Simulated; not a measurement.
The gradient vanishes at this geometry of H6S2Si2.

```xyz
10

S     -1.5608    -1.9241     0.3144
S     -1.6512     1.3949    -1.2510
Si     1.4509     0.2159     0.3740
Si    -0.5124    -0.3763    -0.7683
H     -1.4806    -1.2950     1.5116
H     -1.5682     1.9222    -0.0058
H      1.0462     0.8226     1.6838
H      2.2991    -0.9861     0.6433
H      2.2389     1.2247    -0.3994
H     -0.2619    -0.9988    -2.1026
```
Charge 0, spin multiplicity 1.

Q: Minimum or saddle, according to PBE/def2-TZVP, restricted?

A: Minimum. Harmonic wavenumbers (cm⁻¹): 76, 116, 126, 162, 164, 226 (the lowest ones). Another start of this set ends 11.8 kcal/mol lower at this level ([SiH3]S[SiH2]S; C1).
